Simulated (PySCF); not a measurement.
Unknown compound

An unknown has the formula C₅H₁₀NPSi. Its calculated NMR data are:

¹H NMR (600 MHz, computed): δ 4.52 (m, 1H), 4.47 (m, 1H), 1.47 (m, 2H), 1.47 (s, 3H), 1.01 (m, 1H), 0.97 (m, 1H), 0.11 (m, 1H).

¹³C{¹H} NMR (computed): δ 128.5 (C), 25.5 (CH3), 23.9 (CH2), 14.2 (CH), 8.8 (C).

- GFN2-xTB geometry
- PBE0/pcSseg-1 with gauge-including orbitals
- code: PySCF
- one computed conformer, no solvent model, no relativistic terms, equivalent nuclei averaged

Scale: ¹H (σ = 31.72 ppm) and ¹³C (σ = 186.93 ppm) vs TMS (reference shieldings calculated alike).

Problem. What is the structure?

Solution. 
1. 5 carbon signals for 5 carbons: no two carbons are equivalent.
2. Carbon types of the structure: 2 × C, 1 × CH, 1 × CH2, 1 × CH3, leaving 4 H on heteroatoms.
3. δC 128.5: nitrile carbon; typical of a nitrile.
4. δC 25.5: methyl carbon; saturated and bonded to C and H only.
5. δC 23.9, 14.2, 8.8: three-membered-ring carbon; carbons of three-membered rings are unusually shielded.
6. δH 4.52, 4.47: hydrogen on a silicon bonded to C, P.
7. δH 1.47: hydrogen on a phosphorus bonded to Si.
8. δH 1.47: hydrogen on a methyl carbon.
9. δH 1.01, 0.97, 0.11: hydrogen on a three-membered-ring carbon; cyclopropane-type protons are shielded by the ring.

Structure: `N#C[C@]1(C)C[C@@H]1[SiH2]P`.

This is the structure that produced the data.

Splittings by ³¹P in the carbon and heteronuclear signals aren't shown, as no couplings were computed. Shifts are as computed. Against solution values, carbons near 30 ppm lie about +3 ppm off and those near 130 ppm about +5 ppm. Of 1211 compounds with measured shifts, 218 miss one by over three times the rms of a fit or turn the order of signals round; such compounds aren't used in these exercises. No couplings were computed; multiplicities are counted from neighbouring protons, with m where these are inequivalent, close in shift, in a saturated or five-membered ring or joined by F or P, and br s for small geminal =CH2 splittings.

Run time: the PBE0/pcSseg-1 NMR shielding run behind this (18 atoms in its input) took 2.4 min of wall time on one thread of Intel Xeon at 2.5 GHz, with a peak memory of 0.92 GiB. The host was shared with other jobs, which can slow a run.
